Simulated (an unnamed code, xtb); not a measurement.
# Two isomers of C4H8BNSi

Structure I: `NB1C=CC=C1[SiH3]`, a singlet. Structure II: `NB1C=CC([SiH3])=C1`, a singlet. Both are isolated molecules in the gas phase, relaxed with B3LYP-D3(BJ)/def2-SVP; the shapes shown needn't be the lowest conformers.

I (Å):

```yaml
atoms:
  - { symbol: C, position_ang: [-0.5757, 2.9301, 0.4898] }
  - { symbol: C, position_ang: [-0.3492, 2.8240, 1.8164] }
  - { symbol: C, position_ang: [-1.0765, 1.6594, 2.4138] }
  - { symbol: C, position_ang: [-1.8056, 0.9591, 1.5074] }
  - { symbol: B, position_ang: [-1.5481, 1.7284, 0.1309] }
  - { symbol: N, position_ang: [-2.0680, 1.4036, -1.1174] }
  - { symbol: Si, position_ang: [-2.8299, -0.5356, 1.8983] }
  - { symbol: H, position_ang: [-1.8634, 1.9338, -1.9567] }
  - { symbol: H, position_ang: [-2.6848, 0.6150, -1.2772] }
  - { symbol: H, position_ang: [-0.1371, 3.7130, -0.1335] }
  - { symbol: H, position_ang: [0.2804, 3.4839, 2.4222] }
  - { symbol: H, position_ang: [-0.9997, 1.4304, 3.4835] }
  - { symbol: H, position_ang: [-2.7210, -0.8949, 3.3442] }
  - { symbol: H, position_ang: [-2.4028, -1.7168, 1.0824] }
  - { symbol: H, position_ang: [-4.2747, -0.3087, 1.5752] }
```

II (Å):

```xyz
15

C    -1.1962    0.4402   -0.4471
C    -0.5587    0.4843    0.7408
C    -1.2970    1.3066    1.7747
C    -2.4423    1.8100    1.2483
B    -2.5092    1.3047   -0.2584
N    -3.5040    1.5690   -1.1943
Si   -0.6882    1.5721    3.5250
H    -3.4820    1.2123   -2.1429
H    -4.3189    2.1367   -0.9918
H    -0.8116   -0.1063   -1.3116
H     0.3922   -0.0072    0.9750
H     0.6533    2.2327    3.5286
H    -1.6574    2.4288    4.2670
H    -0.5375    0.2681    4.2411
H    -3.1331    2.4360    1.8201
```

Quicker runs give these differences E(II) − E(I): GFN2-xTB +5.0 kJ/mol; HF/STO-3G +0.8 kJ/mol (at GFN2-xTB geometries); r2SCAN-D4/def2-SVP +13.3 kJ/mol (at GFN2-xTB geometries).

Problem. Estimate E(II) − E(I) at the level CCSD(T)/def2-SVP + ΔMP2/def2-TZVPP.

Solution. Calculated at CCSD(T)/def2-SVP + ΔMP2/def2-TZVPP: E(II) − E(I) = +10.7 kJ/mol, so structure I lies lower.

Level by level:

```
                             level               geometry  E(II) − E(I) (kJ/mol)  departure from the last row (kJ/mol)  job, with rough time for the two
                          GFN2-xTB               GFN2-xTB                    +5.0                                  −5.7                      optimisation
                         HF/STO-3G               GFN2-xTB                    +0.8                                  −9.9              single point, 0.44 s
                r2SCAN-D4/def2-SVP               GFN2-xTB                   +13.3                                  +2.5               single point, 3.8 s
             B3LYP-D3(BJ)/def2-SVP  B3LYP-D3(BJ)/def2-SVP                   +11.4                                  +0.7                optimisation, 57 s
                       HF/def2-SVP  B3LYP-D3(BJ)/def2-SVP                   +11.5                                  +0.8           part of the CCSD(T) run
                      MP2/def2-SVP  B3LYP-D3(BJ)/def2-SVP                   +11.2                                  +0.5           part of the CCSD(T) run
                  CCSD(T)/def2-SVP  B3LYP-D3(BJ)/def2-SVP                   +10.2                                  −0.5                      single point
CCSD(T)/def2-SVP + ΔMP2/def2-TZVPP  B3LYP-D3(BJ)/def2-SVP                   +10.7                                                      single point, 57 s
```

As drawn, both hold the same kinds of bond in the same numbers.

HF/STO-3G finds them nearly level. The largest departure from CCSD(T)/def2-SVP + ΔMP2/def2-TZVPP is that of HF/STO-3G, 9.9 kJ/mol. The last row adds to CCSD(T) the change of the MP2 difference between the two basis sets, here +0.5 kJ/mol.

With thermal terms from frequencies at re-optimised GFN2-xTB minima (ideal gas, soft modes damped towards free rotors, one conformer each, 298.15 K, 1 atm): the zero-point term adds 0.0 kJ/mol; ΔH is +10.8 and ΔG +10.7 kJ/mol.

The correlated steps freeze 11 core orbitals. Run with the unnamed code, xtb 6.7.1; the last row on 2 threads of Intel(R) Xeon(R) 6975P-C (Granite Rapids) on a shared host.
